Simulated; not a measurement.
Cu3+, 26 electrons, occupied as [Ar] 3d8. All-electron calculation, scalar-relativistic Kohn-Sham, PBEsol, spin-polarised, spherical densities, finite nucleus; open shells are filled with parallel spins first; Fermi nuclear charge, rms radius 3.8823 fm. Program: a radial shooting solver on a logarithmic mesh with Libxc functionals.

Local quantities along the radius. ELF = 1/(1 + alpha^2) is the electron localisation function; alpha = (tau - tau_W)/tau_unif compares the Pauli kinetic energy density with that of the uniform gas (summed over spins); 4 pi r^2 rho is in e/bohr; r v_xc is r times the local exchange-correlation potential of spin up (hartree bohr); s = |grad rho|/(2 (3 pi^2)^(1/3) rho^(4/3)) is the reduced gradient. tau is taken from the large components.

r (bohr),ELF,alpha,4 pi r^2 rho,r v_xc,s
0.002481,1.000,0.01750,1.268,-0.08373,0.4855
0.003154,1.000,0.01804,1.950,-0.09886,0.4684
0.004009,1.000,0.01898,2.966,-0.1177,0.4576
0.005097,1.000,0.02044,4.451,-0.1409,0.4525
0.006428,0.999,0.02253,6.485,-0.1679,0.4528
0.008171,0.999,0.02575,9.371,-0.2012,0.4587
0.01039,0.999,0.03066,13.18,-0.2400,0.4707
0.01321,0.999,0.03839,17.90,-0.2841,0.4900
0.01679,0.997,0.05119,23.29,-0.3324,0.5181
0.02134,0.995,0.07379,28.71,-0.3827,0.5572
0.02713,0.987,0.1169,33.09,-0.4315,0.6096
0.03449,0.959,0.2062,35.23,-0.4738,0.6753
0.04384,0.860,0.4030,34.41,-0.5041,0.7439
0.05574,0.599,0.8181,31.30,-0.5207,0.7720
0.07085,0.334,1.411,28.39,-0.5316,0.6689
0.08936,0.299,1.532,28.75,-0.5696,0.4434
0.1136,0.490,1.020,33.43,-0.6730,0.2984
0.1444,0.729,0.6105,39.05,-0.7872,0.3326
0.1836,0.811,0.4825,39.41,-0.8605,0.4667
0.2334,0.711,0.6375,31.86,-0.8639,0.6444
0.2967,0.340,1.394,21.80,-0.8070,0.7193
0.3771,0.211,1.931,17.61,-0.8136,0.4000
0.4794,0.500,1.001,20.23,-0.9805,0.2148
0.6095,0.746,0.5835,22.29,-1.111,0.3344
0.7748,0.768,0.5501,18.53,-1.140,0.5293
0.9771,0.655,0.7264,11.56,-1.060,0.7747
1.242,0.396,1.234,5.378,-0.8955,1.142
1.579,0.144,2.435,1.950,-0.6865,1.736
2.007,0.035,5.232,0.5528,-0.4921,2.842
2.552,0.006,12.93,0.1142,-0.3872,5.343
3.244,0.001,42.98,0.01466,-0.2668,12.26

On this mesh the ELF has minima near r = 0.079, 0.38 bohr, which separate the shells, and maxima near 0.18 (0.81), 0.69 (0.78).

Self-consistent cycle (total energy in hartree, residual of the potential): 1: -1644.312183, 8e+00; 2: -1649.254103, 4e+00; 3: -1650.910641, 6e-01; 4: -1650.929753, 7e-01; 5: -1651.010060, 8e-02; 6: -1651.011430, 1e-02; 7: -1651.011456, 1e-02; 8: -1651.011472, 5e-04; 9: -1651.011472, 2e-05; 10: -1651.011472, 1e-06; 11: -1651.011472, 8e-07; 12: -1651.011472, 5e-07; 13: -1651.011472, 4e-07; 14: -1651.011472, 3e-09.

Timing: the calculation behind this took 0.19 s of wall time on one thread (processor not recorded).
